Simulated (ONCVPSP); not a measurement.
Plane-wave convergence, ONCV potential for Tb (Z = 65)

Tb (Z = 65), optimised norm-conserving Vanderbilt (ONCV), made with ONCVPSP 4.0.1 (LDA (Perdew-Zunger), scalar-relativistic). Core [Kr] 4d10 4f8, reference 5s2 5p6 5d1 6s2. Waves: 5s+6s: rc 1.90 bohr, ncon 3, nbas 7, qcut 6.7 1/bohr, 2 projectors; 5p: rc 1.75 bohr, ncon 4, nbas 6, qcut 5.5 1/bohr, 3 projectors, debl 2.3 Ha; 5d: rc 3.05 bohr, ncon 3, nbas 7, qcut 5.7 1/bohr, 3 projectors, debl 0.7 Ha; f scattering state at 0.05 Ha: rc 2.60 bohr, ncon 3, nbas 7, qcut 4.9 1/bohr, 2 projectors, debl 2.7 Ha. Local part: polynomial inside 1.45 bohr (lpopt 5, dvloc0 2 Ha). Core correction: Teter function, fcfact 4, rcfact 1.

Problem. For each optimised wave give the share of its norm inside rc, the residual kinetic energy above qcut (Ha) and the cutoffs (Ha) for errors of 10, 1, 0.1 and 0.01 mHa per electron.

Solution.

```
         wave  norm inside rc  residual KE  10 mHa  1 mHa      0.1 mHa     0.01 mHa
           5s           0.906      1.1e-06    11.6   15.3         18.0         20.0
           6s           0.046      3.9e-07     8.6   13.3         16.7         19.2
           5p           0.697      1.6e-03    10.2   17.3         31.2         41.0
p projector 2           0.071      1.6e-03     6.6   16.4         33.0         40.5
p projector 3           0.075      5.6e-03    13.3   20.1         37.0         44.7
           5d           0.652      9.6e-10     6.0    8.2         10.2         11.8
d projector 2           0.127      3.1e-09     5.9    8.3         10.4         12.2
d projector 3           0.268      7.6e-08     7.3    9.5         11.5         13.3
f projector 1           0.000      1.7e-07     0.1    0.3          1.1          7.7
f projector 2           0.219      1.1e-01    41.7   79.6  not reached  not reached
```

The occupied waves need 17 Ha and 31 Ha for 1 and 0.1 mHa. Rows with under 1 % of the norm inside rc give no meaningful cutoff. The cutoffs count occupied waves only; projector 2 of the f channel, the hardest unoccupied one, needs 80 Ha at the loose tolerance. 1 of 4 tests not solved or not reliable.

The ONCVPSP run behind this took 5.3 s of wall time on one thread (processor not recorded). The command was `oncvpsp.x < Tb.dat > Tb.out`.
